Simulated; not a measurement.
Start from `FB1CS1` and change one element to get `FB1C[Te]1`.

PBE0-D4/def2-TZVP geometries, multiplicity 1.

Elements past krypton have def2 core potentials.

```csv
property,`FB1CS1`
HOMO–LUMO gap (PBE/def2-TZVPP) / eV,5.04
LUMO energy (ωB97M-V/def2-TZVPP) / eV,1.50
HOMO energy (B3LYP/def2-TZVPP) / eV,-7.45
HOMO energy (PBE/def2-TZVPP) / eV,-6.51
"ideal-gas entropy at 298 K and 1 bar (rigid rotor, harmonic PBE0-D4/def2-TZVP) / J/(mol·K)",281
size of the dipole moment (B3LYP/def2-TZVPP) / D,1.29
```

Question: Give the same properties after the change, and the shifts. (Estimate.)

Answer: The calculation gave: 
```json
{"property": "HOMO–LUMO gap (PBE/def2-TZVPP) / eV", "`FB1C[Te]1`": "3.34", "shift": "-1.70"}
{"property": "LUMO energy (ωB97M-V/def2-TZVPP) / eV", "`FB1C[Te]1`": "0.38", "shift": "-1.12"}
{"property": "HOMO energy (B3LYP/def2-TZVPP) / eV", "`FB1C[Te]1`": "-6.37", "shift": "1.08"}
{"property": "HOMO energy (PBE/def2-TZVPP) / eV", "`FB1C[Te]1`": "-5.60", "shift": "0.91"}
{"property": "ideal-gas entropy at 298 K and 1 bar (rigid rotor, harmonic PBE0-D4/def2-TZVP) / J/(mol·K)", "`FB1C[Te]1`": "304", "shift": "23"}
{"property": "size of the dipole moment (B3LYP/def2-TZVPP) / D", "`FB1C[Te]1`": "1.16", "shift": "-0.13"}
```

With PBE0 the HOMO rises by 1.12 eV and the LUMO falls by 0.97 eV, so the gap narrows by about 2.09 eV. PBE moves the HOMO by 0.91 eV and ωB97M-V by 1.24 eV. Dipoles are sizes alone; their direction can turn.

B3LYP here is the variant with VWN-RPA as its local correlation; programs differ in this.

Spin–orbit coupling is left out; it splits and shifts lone-pair levels of the heavy atoms by tenths of an eV.

Positive LUMOs are unbound, so they and the gaps depend on the basis.

Wall times of runs on species here (6 atoms): PBE0-D4/def2-TZVPP single point (2 runs), 2.2 to 2.7 s each; B97M-V/def2-TZVPP single point (2 runs), 7 to 9 s each; wB97M-V/def2-TZVPP single point (2 runs), 8 to 10 s each; PBE0-D4/def2-TZVP relaxation (2 runs), 20 to 25 s each; PBE0-D4/def2-TZVP vibrational analysis (2 runs), 62 to 82 s each. They ran on 2 threads of Arm Neoverse V1. The hosts were shared, and the program was a development build.
